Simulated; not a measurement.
Values are calculated unless marked as measured or tabulated.
Species: Ds. Configuration: [Rn] 5f14 6d9 7s1 (a chosen configuration; the ground configuration is not known).

Code: a radial shooting solver on a logarithmic mesh with Libxc functionals. Model: non-relativistic Kohn-Sham, LDA (Slater exchange, Perdew-Wang correlation), spin-polarised, spherical densities, point nucleus; open shells are filled with parallel spins first (spin-orbit coupling, left out, can overturn this in heavy ions); relativity is left out, which matters for an element this heavy.

Energy parts (Ry):
| part | energy |
|---|---|
| total | -78435.9299 |
| kinetic | 78418.0978 |
| electron-nucleus | -186021.8390 |
| Hartree | 30310.1201 |
| exchange-correlation | -1142.3088 |

Orbitals (lengths in bohr, moments of r in powers of bohr; <r^-3> diverges for s and p1/2):
orbital  occ.  eigenvalue (Ry)   <1/r>  <r^-3>      <r^2>
1s up       1        -10695.24   109.4       -  0.0002519
1s down     1        -10695.24   109.4       -  0.0002519
2s up       1        -1923.824   26.14       -   0.003817
2s down     1        -1923.822   26.14       -   0.003817
2p up       3        -1872.668   26.20   49120   0.002789
2p down     3        -1872.665   26.20   49120   0.002789
3s up       1        -514.6748   10.46       -    0.02239
3s down     1        -514.6732   10.46       -    0.02239
3p up       3        -488.5492   10.44   11550    0.02024
3p down     3        -488.5477   10.44   11550    0.02024
3d up       5        -439.5461   10.41    2143    0.01506
3d down     5        -439.5442   10.41    2143    0.01506
4s up       1        -143.1258   4.903       -    0.09471
4s down     1        -143.1235   4.903       -    0.09471
4p up       3        -130.2977   4.840    3247    0.09336
4p down     3        -130.2953   4.840    3247    0.09336
4d up       5        -106.1347   4.716   566.7    0.08882
4d down     5        -106.1321   4.716   566.7    0.08882
4f up       7        -72.07561   4.537   159.9    0.07598
4f down     7        -72.07318   4.537   159.9    0.07598
5s up       1        -33.91185   2.412       -     0.3627
5s down     1        -33.90713   2.412       -     0.3626
5p up       3        -28.35259   2.329   905.0     0.3825
5p down     3        -28.34772   2.329   905.0     0.3825
5d up       5        -18.26152   2.151   140.4     0.4336
5d down     5        -18.25598   2.151   140.4     0.4334
5f up       7         -5.46528   1.799   29.00     0.6001
5f down     7         -5.45662   1.800   29.03     0.5991
6s up       1         -5.03093   1.072       -      1.650
6s down     1         -5.00046   1.073       -      1.646
6p up       3         -3.25807  0.9727   164.8      1.992
6p down     3         -3.22377  0.9745   165.6      1.985
6d up       5         -0.60473  0.7002   14.18      4.057
6d down     4         -0.55949  0.7036   14.35      4.020
7s up       1         -0.31354  0.3411       -      15.07
7s down     0         -0.26234  0.3349       -      15.93

The highest occupied level is 7s up at -4.266 eV. The electron density at the nucleus is 9.653e+05 e/bohr^3.

Timing: the calculation behind this took 2.9 s of wall time on one thread (processor not recorded).
